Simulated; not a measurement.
Series ZrF3X: vertical IE (eV) at several levels, gas phase, relaxed structures. Core potentials for I, Zr in the def2 sets, no spin–orbit coupling. Names give formal oxidation states. A dash marks a value that wasn't run or was left out as unsound. The structures are stationary points that may keep the symmetry of their start. Remarks come from the PBE and PBE0 runs and from stability tests at other levels; not every state was tested. HOMO above LUMO (over both spins in singlets and doublets, within one spin in higher multiplets; at PBE or PBE0), or a gap under 0.15 eV within one spin, warns that the state may not be the lowest or that an electron is smeared out.

| species | state | geometry | PBE-D4/def2-TZVP | r2SCAN-D4/def2-TZVP | PBE0-D4/def2-TZVP | remarks |
| --- | --- | --- | --- | --- | --- | --- |
| ZrClF3 | singlet to doublet | PBE-D4/def2-SVP | 12.21 | 12.43 | 12.54 | gap within one spin near zero at PBE or PBE0 (+1 doublet) |
| ZrHF3 | singlet to doublet | PBE0-D4/def2-TZVP | 11.36 | 11.45 | 11.59 | – |
| ZrBrF3 | singlet to doublet | PBE0-D4/def2-SVP | 11.48 | 11.66 | 11.68 | gap within one spin near zero at PBE or PBE0 (+1 doublet) |
| Zr(OH)F3 (ZrOF3H) | singlet to doublet | PBE0-D4/def2-SVP | 12.22 | 12.42 | 12.71 | gap within one spin near zero at PBE or PBE0 (+1 doublet) |
| Zr(NH2)F3 (ZrNF3H2) | singlet to doublet | r2SCAN-D4/def2-SVP | 10.40 | 10.34 | 10.47 | – |
| ZrMeF3 (CH3F3Zr) | singlet to doublet | PBE0-D4/def2-SVP | 10.53 | 10.48 | 10.68 | – |

Problem. Estimate the rows for ZrIF3 (singlet to doublet, PBE0-D4/def2-SVP geometry); Zr(SMe)F3 (CH3F3SZr) (singlet to doublet, PBE-D4/def2-SVP geometry).

Solution. 
| species | state | geometry | PBE-D4/def2-TZVP | r2SCAN-D4/def2-TZVP | PBE0-D4/def2-TZVP | remarks |
| --- | --- | --- | --- | --- | --- | --- |
| ZrIF3 | singlet to doublet | PBE0-D4/def2-SVP | 10.44 | 10.55 | 10.58 | gap within one spin near zero at PBE or PBE0 (+1 doublet) |
| Zr(SMe)F3 (CH3F3SZr) | singlet to doublet | PBE-D4/def2-SVP | 9.62 | – | 9.75 | – |

Over the 7 species that have every level, the mean is 11.23 at PBE-D4/def2-TZVP, 11.33 at r2SCAN-D4/def2-TZVP, 11.46 at PBE0-D4/def2-TZVP.

Run times: 79 timed runs behind this (inputs of 5 to 9 atoms) needed 1.4 s to 1.7 min of wall time each (median 7.5 s), on 2 to 4 threads of various AMD EPYC, Arm Neoverse and Intel Xeon processors. For example: PBE-D4/def2-TZVP single point (24 runs, 5 to 9 atoms), 1.4 to 18 s each on 2 to 4 threads; PBE0-D4/def2-TZVP single point (24 runs, 5 to 9 atoms), 1.7 to 59 s each on 2 to 4 threads; r2SCAN-D4/def2-SVP relaxation (7 atoms), 12 s on 4 threads; PBE-D4/def2-SVP relaxation (2 runs, 5 to 9 atoms), 6 to 32 s each on 4 threads. This isn't a like-for-like benchmark. The hosts were shared, so the times are rough. The program was a development build.
